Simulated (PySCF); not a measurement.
Choosing a molecule for a target property.

Species are written as SMILES; each is one conformer at its optimised geometry, gas phase, non-relativistic unless stated. Electronic properties by PySCF.

Dipoles, sizes and rotational constants follow the conformer. The torsions of the flexible species, by atom-mapped SMILES:
- `[CH3:1][CH2:2][C@H:3]([CH3:4])[C:5]#[P:6]`: C1–C2–C3–C4 -174°
- `[O:1]=[C:2]([Cl:3])[C@@H:4]([F:5])[CH2:6][F:7]`: O1–C2–C4–F5 138°, C2–C4–C6–F7 65°
- `[CH2:1]=[C:2]([C:3]#[N:4])[CH2:5][SiH2:6][F:7]`: C1–C2–C5–Si6 -109°, C2–C5–Si6–F7 175°
- `[CH2:1]=[C:2]([CH3:3])/[P:4]=[CH:5]/[CH3:6]`: C1–C2–P4–C5 180°
- `[CH2:1]=[CH:2][CH2:3]/[P:4]=[CH:5]\[CH3:6]`: C1–C2–C3–P4 112°, C2–C3–P4–C5 179°
- `[CH3:1][CH:2]([CH3:3])[CH2:4][C:5]#[P:6]`: C1–C2–C4–C5 65°

The conformers of `CC1=CPCC1` aren't listed.

Task: Wanted: HOMO energy between -8.3 eV and -7 eV (B3LYP/def2-SVPD) and dipole moment above 2.1 D (B3LYP/def2-SVPD), at GFN2-xTB geometries. Which candidate meets both?
A. `C=C(C#N)C[SiH2]F`
B. `C(#P)[C@@H](C)CC`
C. `O=C(Cl)[C@@H](F)CF`
D. `P#CC1=CC=CN=C1`

Result: A. Computed values:
```csv
species,HOMO energy,dipole moment
O=C(Cl)[C@@H](F)CF,-8.76 eV,2.26 D
C=C(C#N)C[SiH2]F,-7.87 eV,3.31 D
C(#P)[C@@H](C)CC,-7.13 eV,1.58 D
P#CC1=CC=CN=C1,-6.81 eV,1.95 D
```

Task: Wanted: lowest triplet excitation (Tamm–Dancoff) between 3.8 eV and 4.2 eV (TDA B3LYP/def2-SVPD) and static isotropic polarisability below 92 au (B3LYP/def2-SVPD), at GFN2-xTB geometries. Which candidate meets both?
A. `O=C(Cl)[C@@H](F)CF`
B. `C=C(C#N)C[SiH2]F`
C. `CC[C@H](C)C#P`
D. `CC1=CPCC1`
E. `C(C/P=C\C)=C`
F. `C/C=P/C(C)=C`

Result: D. Computed values:
```csv
species,lowest triplet excitation (Tamm–Dancoff),static isotropic polarisability
C/C=P/C(C)=C,2.65 eV,93.3 au
C(C/P=C\C)=C,2.87 eV,91.0 au
CC[C@H](C)C#P,3.40 eV,86.3 au
C=C(C#N)C[SiH2]F,3.62 eV,76.6 au
CC1=CPCC1,4.04 eV,83.2 au
O=C(Cl)[C@@H](F)CF,4.28 eV,55.8 au
```

Task: Wanted: electronic spatial extent ⟨r²⟩ about the centre of nuclear charge above 1200 bohr² (B3LYP/def2-SVPD) and smallest rotational constant below 1.1 GHz (GFN2-xTB), at GFN2-xTB geometries. Which candidate meets both?
A. `CC(C)CC#P`
B. `C=C(C#N)C[SiH2]F`
C. `P#Cc1cccnc1`
D. `CC[C@H](C)C#P`

Result: C. Computed values:
```
         species  electronic spatial extent ⟨r²⟩ about the centre of nuclear charge  smallest rotational constant
   CC[C@H](C)C#P                                                          896 bohr²                     1.343 GHz
       CC(C)CC#P                                                          992 bohr²                     1.174 GHz
C=C(C#N)C[SiH2]F                                                         1114 bohr²                     0.995 GHz
     P#Cc1cccnc1                                                         1261 bohr²                     0.822 GHz
```

Time and hardware: 8 timed runs behind this (TDDFT B3LYP/def2-SVPD; inputs of 10 to 15 atoms) needed 21 to 69 s of wall time each (median 29 s), on one thread of various Arm Neoverse and Intel Xeon processors (where recorded). Some hosts were shared, so the times are rough.
